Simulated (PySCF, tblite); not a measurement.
Isomers of C3H6N2OSi, one GFN2-xTB conformer each. Single-point energies are computed at PBE0/pcSseg-1 (PySCF, gas phase, no added dispersion term), electronic only.

Problem. Rank them by PBE0/pcSseg-1 energy, lowest first (kcal/mol).
A. `[N:1]#[C:2]/[C:3]([CH2:4][OH:5])=[N:6]/[SiH3:7]` with C2–C3–C4–O5 -164°, C3–C4–O5–H 68°
B. `[CH3:1][C:2](=[O:3])[NH:4][SiH2:5][C:6]#[N:7]` with C1–C2–N4–Si5 -179°, C2–N4–Si5–C6 65°
C. `[O:1]=[CH:2][NH:3][Si@H:4]1[CH2:5][CH:6]=[N:7]1` with O1–C2–N3–Si4 -3°, C2–N3–Si4–C5 88°
D. `c1(C)nnc(o1)[SiH3]`

Solution. B (0.0), C (13.6), D (39.4), A (53.6).

As drawn, the lowest has a C=O bond, an N–H bond and a C(=O)–N unit, which the highest lacks; the highest has a C=N bond and an O–H bond, which the lowest lacks. GFN2-xTB itself gives, in the same order: 3.6, 12.3, 0.0, 28.6. GFN2-xTB puts Cc1nnc([SiH3])o1 lowest instead; measured from each level's own lowest isomer, the values differ by up to 39.4 kcal/mol (Cc1nnc([SiH3])o1: 0.0 against 39.4).

Problem. Which frontier levels, dipoles and rotational constants go with these structures?

Solution. 
```
            SMILES  HOMO (eV, PBE0/pcSseg-1)  LUMO (eV)  dipole (D)     A, B, C (MHz)
  CC(=O)N[SiH2]C#N                     -8.15      -0.59        6.12  3981, 1437, 1222
  O=CN[Si@H]1CC=N1                     -6.93      -0.45        2.01  5807, 1491, 1333
  Cc1nnc([SiH3])o1                     -7.87      -0.73        3.36  6597, 1349, 1143
N#C/C(CO)=N/[SiH3]                     -7.74      -2.32        3.43  3455, 1475, 1062
```

Problem. What happens when harmonic zero-point energies from GFN2-xTB frequencies are added?

Solution. 
```csv
SMILES,ZPE (kcal/mol),electronic (kcal/mol),with ZPE (kcal/mol)
CC(=O)N[SiH2]C#N,54.7,0.0,0.0
O=CN[Si@H]1CC=N1,56.5,13.6,15.4
Cc1nnc([SiH3])o1,54.0,39.4,38.8
N#C/C(CO)=N/[SiH3],52.6,53.6,51.6
```

The zero-point energies span 3.9 kcal/mol. The order is unchanged.

Wall time of the runs with 13 atoms in the input, where recorded: PBE0/pcSseg-1 NMR shielding in PySCF (4 runs), 18 to 52 s each. They ran on one thread of various Arm Neoverse and Intel Xeon processors (where recorded). Some hosts were shared with other jobs, which can slow a run.
